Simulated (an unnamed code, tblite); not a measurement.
Removing and adding an electron: Cu(NH3)(CN) (CH₃CuN₂). The state is a singlet with charge 0. Geometry: r2SCAN-D4/def2-SVP. The unnamed code, gas phase; energy differences of separate SCF runs; the oxidised species was run as a doublet alone; the reduced species was run as a doublet alone.

```tsv
atom	x (Å)	y (Å)	z (Å)
Cu1	0.211	-0.521	-0.168
N2	-0.486	1.201	0.388
H3	-0.615	1.841	-0.400
H4	0.134	1.675	1.051
H5	-1.397	1.121	0.849
C6	0.866	-2.139	-0.692
N7	1.287	-3.178	-1.029
```

The xTB rows come from tblite.

```json
{"level": "PBE-D4/def2-TZVP", "−HOMO (eV)": "5.80", "vertical IE (eV)": "9.29", "−LUMO (eV)": "1.84", "vertical EA (eV)": "–", "HOMO–LUMO gap (eV)": "3.96", "IE − EA (eV)": "–", "remarks": "–"}
{"level": "r2SCAN-D4/def2-TZVPD", "−HOMO (eV)": "5.90", "vertical IE (eV)": "–", "−LUMO (eV)": "1.45", "vertical EA (eV)": "0.23", "HOMO–LUMO gap (eV)": "4.46", "IE − EA (eV)": "–", "remarks": "HOMO above zero (-1 doublet)"}
{"level": "PBE0-D4/def2-TZVP", "−HOMO (eV)": "7.17", "vertical IE (eV)": "9.39", "−LUMO (eV)": "1.04", "vertical EA (eV)": "–", "HOMO–LUMO gap (eV)": "6.14", "IE − EA (eV)": "–", "remarks": "–"}
{"level": "PBE0-D4/def2-TZVPD", "−HOMO (eV)": "7.21", "vertical IE (eV)": "–", "−LUMO (eV)": "1.36", "vertical EA (eV)": "0.19", "HOMO–LUMO gap (eV)": "5.85", "IE − EA (eV)": "–", "remarks": "HOMO above zero (-1 doublet)"}
```

Q: Estimate the rows for GFN1-xTB, GFN2-xTB, PBE-D4/def2-TZVPD, r2SCAN-D4/def2-TZVP.

A: 
| level | −HOMO (eV) | vertical IE (eV) | −LUMO (eV) | vertical EA (eV) | HOMO–LUMO gap (eV) | IE − EA (eV) | remarks |
| --- | --- | --- | --- | --- | --- | --- | --- |
| GFN1-xTB | 10.76 | 13.75 | 6.14 | 3.14 | 4.62 | 10.61 | – |
| GFN2-xTB | 9.01 | 12.78 | 4.47 | 0.98 | 4.54 | 11.80 | – |
| PBE-D4/def2-TZVPD | 5.85 | – | 2.08 | 0.29 | 3.77 | – | HOMO above zero (-1 doublet) |
| r2SCAN-D4/def2-TZVP | 5.87 | 9.25 | 1.21 | – | 4.66 | – | – |

   A HOMO above zero means that the electron is unbound at that level or that self-interaction error raises the level; the energy of removing that electron tells which. Raw xTB energy differences between charge states are shifted by several eV; the methods need an empirical correction for them.

Timing (inputs of 7 atoms), wall time on Arm Neoverse V2: PBE-D4/def2-TZVPD single point in the unnamed code (2 runs), 1.5 to 6.5 s each on 4 threads; r2SCAN-D4/def2-TZVP single point in the unnamed code (2 runs), 2.2 to 12 s each on 4 threads; r2SCAN-D4/def2-TZVPD single point in the unnamed code (2 runs), 2.9 to 12 s each on 4 threads. Each time covers all that its run computed. The hosts were shared, so the times are rough. The unnamed code was a development build.
